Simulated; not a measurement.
Reactions of CH$_{7}$AlOSSi, SMILES `C[S][Al]([OH])[SiH3]`.

Gas-phase electronic energies from the program, PBE0-D4/def2-TZVP geometries. CCSD(T)/CBS adds triple-zeta CCSD(T) − MP2 to the extrapolated MP2 energy (def2 sets, frozen cores). This one scheme is used for every species. Functionals use def2-TZVPP. B3LYP here is the variant with VWN-RPA as its local correlation; programs differ in this. One conformer a species, not always the lowest. Close contacts that the SMILES don't draw, and that count in the energies: Al···S 2.63 Å in `C[SiH](S)[AlH][OH]`.

```csv
reaction,B3LYP-D4 (kcal/mol)
`C[S][Al]([OH])[SiH3]` + `COB(O)S` → `COB(S)O[SiH3]` + `C[S][AlH][OH]`,-18.7
`C[S][Al]([OH])[SiH3]` + `C=N` → `C=[N][Al]([OH])[SiH3]` + CH₃SH,7.4
`C[S][Al]([OH])[SiH3]` + `CC(N)O` → `[OH][Al]([OH])[SiH3]` + `CSC(C)N`,-12.4
`C[S][Al]([OH])[SiH3]` + `[NH2][AlH2]` → `[NH2][Al]([OH])[SiH3]` + `C[S][AlH2]`,0.8
`C[S][Al]([OH])[SiH3]` → `C[SiH](S)[AlH][OH]`,3.3
`C[S][Al]([OH])[SiH3]` + NH₃ → `[NH2][Al]([OH])[SiH3]` + CH₃SH,4.1
`C[S][Al]([OH])[SiH3]` + `C=C[SiH2][SiH3]` → `C[S][AlH][OH]` + `C=C([SiH3])[SiH2][SiH3]`,1.1
`C[S][Al]([OH])[SiH3]` + H–F → `[OH][Al]([F])[SiH3]` + CH₃SH,-20.3
`C[S][Al]([OH])[SiH3]` + `C=CNC` → `C=CN(C)[SiH3]` + `C[S][AlH][OH]`,-10.1
`C[S][Al]([OH])[SiH3]` + H₂O → `[OH][Al]([OH])[SiH3]` + CH₃SH,-7.5
```

Problem. Give the CCSD(T)/CBS values in the same order. (Estimate.)

Solution. Computed: -18.3, 9.4, -12.8, 0.6, 2.9, 4.7, 1.0, -18.7, -11.1, -6.1 kcal/mol.

Largest T1 diagnostic: 0.014, for `C=[N][Al]([OH])[SiH3]`.

Wall-clock times of runs on species here (2 to 15 atoms): PBE0-D4/def2-TZVPP single point (22 runs), 0.15 to 4.7 s each on 2 to 4 threads, plus one NVIDIA H100 GPU for 2 of the runs; PBE0-D4/def2-TZVP vibrational analysis (15 runs), 0.8 s to 3.8 min each on 2 to 4 threads. They ran on various AMD EPYC, Arm Neoverse and Intel Xeon processors (where recorded). Some hosts and some GPUs were shared, so the times are rough. The program was a development build.
